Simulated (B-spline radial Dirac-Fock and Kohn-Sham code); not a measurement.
## Ac³⁺: photoemission with 2000 eV photons

System: the Ac³⁺ ion, 1s2 2s2 2p6 3s2 3p6 3d10 4s2 4p6 4d10 4f14 5s2 5p6 5d10 6s2 6p6.

The run's input, task.json:

```json
{"items": [{
  "Z": 89,
  "q": 3,
  "cfg": [[1, 0, 2], [2, 0, 2], [2, 1, 6], [3, 0, 2], [3, 1, 6], [3, 2, 10], [4, 0, 2], [4, 1, 6], [4, 2, 10], [4, 3, 14], [5, 0, 2], [5, 1, 6], [5, 2, 10], [6, 0, 2], [6, 1, 6]],
  "A": 227,
  "rrms": 5.6697,
  "do": ["binding", "quiet", "photo", "scan"],
  "hv": [21.22, 892.0, 1253.6, 1486.9, 2000, 3680.0, 4000, 4830.0, 5470.0, 22162.9, 30000, 40000, 61700.0, 78800.0, 127000.0, 136000.0]
}]}
```

Launch: `python xray_run.py task.json out`

The computed values come from a radial atomic solver: a relativistic central-field model (Hartree-Slater potential of the initial state, Latter tail, multipole expansion of the photon field, Dirac-Fock thresholds). The asymmetry parameter β is from the dipole term alone. Kinetic energies are from the vacuum level.

The last column is dσ/dΩ = σ/(4π) · [1 − (β/2) P₂(cos θ)] at θ = 0° from the beam of unpolarised light.

| subshell | electrons | binding (eV) | kinetic (eV) | σ (kb) | β | dσ/dΩ (kb/sr) |
| --- | --- | --- | --- | --- | --- | --- |
| N1 (4s) | 2 | 1306.8 | 693.2 | 19.8 | 1.69 | 0.247 |
| N2 (4p1/2) | 2 | 1151.9 | 848.1 | 21.3 | 1.28 | 0.613 |
| N3 (4p3/2) | 4 | 960.7 | 1039.3 | 69.0 | 1.28 | 1.96 |
| N4 (4d3/2) | 4 | 711.5 | 1288.5 | 94.2 | 1.06 | 3.54 |
| N5 (4d5/2) | 6 | 676.1 | 1323.9 | 137 | 1.22 | 4.26 |
| N6 (4f5/2) | 6 | 347.3 | 1652.7 | 99.6 | 1.04 | 3.78 |
| N7 (4f7/2) | 8 | 338.7 | 1661.3 | 126 | 1.04 | 4.79 |
| O1 (5s) | 2 | 309.2 | 1690.8 | 6.05 | 1.76 | 0.0577 |
| O2 (5p1/2) | 2 | 248.8 | 1751.2 | 6.19 | 1.59 | 0.101 |
| O3 (5p3/2) | 4 | 206.3 | 1793.7 | 16.9 | 1.51 | 0.327 |
| O4 (5d3/2) | 4 | 114.8 | 1885.2 | 16.7 | 1.27 | 0.484 |
| O5 (5d5/2) | 6 | 108.5 | 1891.5 | 23.8 | 1.38 | 0.591 |
| P1 (6s) | 2 | 70.47 | 1929.5 | 1.28 | 1.77 | 0.0117 |
| P2 (6p1/2) | 2 | 51.31 | 1948.7 | 1.15 | 1.63 | 0.0170 |
| P3 (6p3/2) | 4 | 43.86 | 1956.1 | 2.95 | 1.55 | 0.0533 |

Branching ratios of the spin-orbit partners (statistical value in brackets): 4p 3.23 (2.00), 4d 1.45 (1.50), 4f 1.26 (1.33), 5p 2.72 (2.00), 5d 1.42 (1.50), 6p 2.56 (2.00).
